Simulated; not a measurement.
Trial structure: [aminoborane]+ (intended: bonds B1–N2, B1–H3, B1–H4, N2–H5, N2–H6), positions of B1 and N2 exchanged.

```xyz
6

B      0.6907    -0.0283     0.0026
N     -0.6860     0.0287    -0.0031
H     -1.2912    -0.9739    -0.0320
H     -1.2128     1.0757     0.0106
H      1.2831     0.7848     0.0294
H      1.2163    -0.8869    -0.0075
```
Charge +1, spin multiplicity 2.

Level of theory: PBE/def2-TZVP, unrestricted.

After 12 energy evaluations the energy has fallen by 66.2 kcal/mol and it is the intended molecule with like atoms exchanged. The end point (C2): minimum.

Final geometry:
```xyz
6

B      0.6794    -0.0274     0.0053
N     -0.7327     0.0296    -0.0057
H     -1.3340    -0.6733     0.4504
H     -1.2682     0.7784    -0.4707
H      1.3597     0.8357     0.5384
H      1.2960    -0.9430    -0.5178
```

At the end point <S²> = 0.76. Bonds are judged by distance (1.2 times the sum of covalent radii, 1.32 for bridging hydrogen, 1.5 where pieces are held stiffly; atoms across a flat four-ring of two O, N, S or halogen bridges, and doubly bridged s-block atoms, are not joined).
